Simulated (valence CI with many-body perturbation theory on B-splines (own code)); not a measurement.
## Fr⁷⁴⁺: electric-dipole lines

Calculated by relativistic CI+MBPT: three valence electrons over a frozen Dirac-Fock core [Ne], radial functions for each j: 11 s, 11 p, 9 d, 7 f, 5 g, 2 h, 1 i, with the one-electron correlation potential Σ1 (screened to all orders), the two-electron term Σ2, the three-electron term Σ3, Breit, model QED; selected single and double excitations, second order for the rest (own B-spline code, finite nucleus).

No measured spectrum was set against this ion. As an estimate, large intervals hold to a few tenths of a per cent, small ones and those within an open d or f shell to about a per cent.

Lines 201 to 250 of 258 in falling wavelength, among levels below 21077 × 10³ cm⁻¹, chosen from the strongest by gf and those to the six lowest levels. Wavelengths and rates use the calculated energies. Electric multipoles are in the length gauge, E1 and E2 with the static RPA response of the core. Weak lines are less certain than strong ones. Lines between different terms over intervals too small for the method are left out, as are lines whose strength nearly cancels. The highest levels of a list are the least certain.

Levels are named by their leading jj configuration (3d3/2^4 stands for four electrons in 3d with j = 3/2), which in mixed levels can hold well under half, so a name can repeat and another be missing. Letters in brackets count levels of one name in rising energy.

| λ vac (nm) | Upper | Lower | A (s⁻¹) | log gf | Branch % |
| --- | --- | --- | --- | --- | --- |
| 1.089 | (3s 3p3/2 3d3/2) J=5/2 [b] | (3s 3p1/2 3p3/2) J=3/2 [a] | 7.42e+10 | -2.10 | 0.3 |
| 1.081 | (3s 3p3/2 3d3/2) J=1/2 [b] | (3s 3p1/2 3p3/2) J=3/2 [a] | 1.40e+10 | -3.31 | 0.1 |
| 1.026 | (3s 3p3/2 3d5/2) J=5/2 [a] | (3s 3p1/2 3p3/2) J=3/2 [b] | 9.03e+10 | -2.07 | 3.8 |
| 1.013 | (3s 3p3/2 3d5/2) J=3/2 [a] | (3s 3p1/2 3p3/2) J=3/2 [b] | 1.74e+11 | -1.97 | 8.4 |
| 1.007 | (3s 3p3/2 3d5/2) J=5/2 [a] | (3s 3p1/2 3p3/2) J=5/2 | 2.09e+11 | -1.72 | 8.9 |
| 0.9994 | (3s 3p3/2 3d5/2) J=7/2 [a] | (3s 3p1/2 3p3/2) J=5/2 | 1.59e+11 | -1.72 | 13.1 |
| 0.9950 | (3s 3p3/2 3d5/2) J=3/2 [a] | (3s 3p1/2 3p3/2) J=5/2 | 1.72e+09 | -3.99 | 0.1 |
| 0.9928 | (3s 3p1/2 3d5/2) J=3/2 | (3s 3p1/2^2) J=1/2 | 5.82e+11 | -1.46 | 43.9 |
| 0.9898 | (3s 3p3/2 3d5/2) J=1/2 | (3s 3p1/2 3p3/2) J=3/2 [b] | 1.76e+11 | -2.29 | 11.8 |
| 0.9886 | (3s 3p3/2 3d5/2) J=5/2 [a] | (3s 3p1/2 3p3/2) J=3/2 [a] | 3.17e+09 | -3.55 | 0.1 |
| 0.9795 | (3s 3p3/2 3d5/2) J=7/2 [b] | (3s 3p1/2 3p3/2) J=5/2 | 1.08e+11 | -1.91 | 1.0 |
| 0.9786 | (3s 3p3/2 3d5/2) J=3/2 [b] | (3s 3p1/2 3p3/2) J=3/2 [b] | 1.70e+08 | -5.01 | 0.0 |
| 0.9770 | (3s 3p3/2 3d5/2) J=3/2 [a] | (3s 3p1/2 3p3/2) J=3/2 [a] | 8.70e+10 | -2.30 | 4.2 |
| 0.9769 | (3s 3p3/2 3d5/2) J=5/2 [b] | (3s 3p1/2 3p3/2) J=3/2 [b] | 1.19e+11 | -1.99 | 1.0 |
| 0.9614 | (3s 3p3/2 3d5/2) J=3/2 [b] | (3s 3p1/2 3p3/2) J=5/2 | 9.52e+10 | -2.28 | 0.8 |
| 0.9597 | (3s 3p3/2 3d5/2) J=5/2 [b] | (3s 3p1/2 3p3/2) J=5/2 | 4.61e+10 | -2.42 | 0.4 |
| 0.9550 | (3s 3p3/2 3d5/2) J=1/2 | (3s 3p1/2 3p3/2) J=3/2 [a] | 6.34e+08 | -4.76 | 0.0 |
| 0.9446 | (3s 3p3/2 3d5/2) J=3/2 [b] | (3s 3p1/2 3p3/2) J=3/2 [a] | 3.51e+09 | -3.73 | 0.0 |
| 0.9429 | (3s 3p3/2 3d5/2) J=5/2 [b] | (3s 3p1/2 3p3/2) J=3/2 [a] | 3.10e+10 | -2.61 | 0.3 |
| 0.8442 | (3p1/2 3p3/2 3d3/2) J=5/2 [a] | (3s^2 3p3/2) J=3/2 | 6.88e+08 | -4.36 | 0.0 |
| 0.8260 | (3p1/2 3d3/2^2) J=5/2 | (3s 3p1/2 3p3/2) J=3/2 [b] | 4.60e+09 | -3.55 | 0.2 |
| 0.8250 | (3p1/2^2 3d3/2) J=3/2 | (3s^2 3p1/2) J=1/2 | 1.53e+09 | -4.20 | 0.7 |
| 0.8180 | (3p1/2 3p3/2 3d3/2) J=3/2 [b] | (3s^2 3p3/2) J=3/2 | 1.86e+08 | -5.13 | 0.0 |
| 0.8171 | (3p1/2 3p3/2 3d3/2) J=5/2 [b] | (3s^2 3p3/2) J=3/2 | 2.95e+09 | -3.75 | 0.0 |
| 0.8145 | (3p1/2 3p3/2 3d3/2) J=1/2 [b] | (3s^2 3p3/2) J=3/2 | 1.24e+08 | -5.61 | 0.0 |
| 0.8137 | (3p1/2 3d3/2^2) J=5/2 | (3s 3p1/2 3p3/2) J=5/2 | 9.90e+08 | -4.23 | 0.0 |
| 0.8023 | (3s 3d3/2^2) J=3/2 | (3s^2 3p3/2) J=3/2 | 3.30e+08 | -4.90 | 0.0 |
| 0.8016 | (3p1/2 3d3/2^2) J=5/2 | (3s 3p1/2 3p3/2) J=3/2 [a] | 4.53e+08 | -4.58 | 0.0 |
| 0.7970 | (3p1/2 3d3/2^2) J=3/2 | (3s 3p1/2 3p3/2) J=3/2 [b] | 1.60e+09 | -4.22 | 0.0 |
| 0.7930 | (3s 3d3/2^2) J=5/2 | (3s^2 3p3/2) J=3/2 | 4.38e+09 | -3.61 | 0.0 |
| 0.7855 | (3p1/2 3d3/2^2) J=3/2 | (3s 3p1/2 3p3/2) J=5/2 | 9.84e+07 | -5.44 | 0.0 |
| 0.7742 | (3p1/2 3d3/2^2) J=3/2 | (3s 3p1/2 3p3/2) J=3/2 [a] | 2.82e+08 | -4.99 | 0.0 |
| 0.7438 | (3p1/2 3p3/2 3d5/2) J=3/2 [a] | (3s^2 3p3/2) J=3/2 | 5.34e+07 | -5.75 | 0.0 |
| 0.7345 | (3p1/2 3p3/2 3d5/2) J=5/2 [b] | (3s^2 3p3/2) J=3/2 | 2.44e+07 | -5.93 | 0.0 |
| 0.7242 | (3s 3d3/2 3d5/2) J=5/2 [a] | (3s^2 3p3/2) J=3/2 | 2.25e+08 | -4.97 | 0.0 |
| 0.7116 | (3s 3d3/2 3d5/2) J=5/2 [b] | (3s^2 3p3/2) J=3/2 | 6.19e+08 | -4.55 | 0.0 |
| 0.7083 | (3s 3d3/2 3d5/2) J=3/2 [b] | (3s^2 3p3/2) J=3/2 | 1.19e+09 | -4.45 | 0.0 |
| 0.7039 | (3s 3d3/2 3d5/2) J=1/2 | (3s^2 3p3/2) J=3/2 | 4.12e+09 | -4.21 | 0.0 |
| 0.6833 | (3p1/2 3p3/2^2) J=3/2 | (3s 3p1/2^2) J=1/2 | 1.14e+09 | -4.50 | 0.0 |
| 0.6760 | (3p1/2 3p3/2^2) J=1/2 | (3s 3p1/2^2) J=1/2 | 5.90e+09 | -4.09 | 0.1 |
| 0.6752 | (3s 3p3/2^2) J=1/2 | (3s^2 3p1/2) J=1/2 | 1.31e+10 | -3.75 | 0.1 |
| 0.6745 | (3s 3p3/2 3d3/2) J=3/2 [a] | (3s 3p1/2^2) J=1/2 | 2.58e+09 | -4.15 | 0.0 |
| 0.6733 | (3s 3p3/2 3d3/2) J=1/2 [a] | (3s 3p1/2^2) J=1/2 | 7.91e+09 | -3.97 | 0.1 |
| 0.6720 | (3s 3p3/2^2) J=3/2 | (3s^2 3p1/2) J=1/2 | 5.16e+09 | -3.85 | 0.0 |
| 0.6582 | (3s 3p3/2 3d3/2) J=3/2 [b] | (3s 3p1/2^2) J=1/2 | 9.41e+08 | -4.61 | 0.0 |
| 0.6115 | (3s 3p3/2 3d5/2) J=3/2 [a] | (3s 3p1/2^2) J=1/2 | 1.41e+09 | -4.50 | 0.1 |
| 0.6028 | (3s 3p3/2 3d5/2) J=1/2 | (3s 3p1/2^2) J=1/2 | 5.49e+09 | -4.22 | 0.4 |
| 0.5986 | (3s 3p3/2 3d5/2) J=3/2 [b] | (3s 3p1/2^2) J=1/2 | 2.49e+09 | -4.27 | 0.0 |
| 0.5446 | (3p1/2 3p3/2 3d3/2) J=3/2 [a] | (3s^2 3p1/2) J=1/2 | 7.57e+08 | -4.87 | 0.0 |
| 0.5437 | (3p1/2 3p3/2 3d3/2) J=1/2 [a] | (3s^2 3p1/2) J=1/2 | 4.00e+08 | -5.45 | 0.0 |

Q: How does gf follow from A for the line at 0.6028 nm?

A: gf = 1.4992 × (2J+1)_upper × A / σ², with σ = 16589519 cm⁻¹ and 2J+1 = 2: gf = 5.98e-05.

The run behind this needed 96 s of wall time on one thread of AMD EPYC 7B13 (Zen 3). The host was shared with other jobs, which can slow a run.
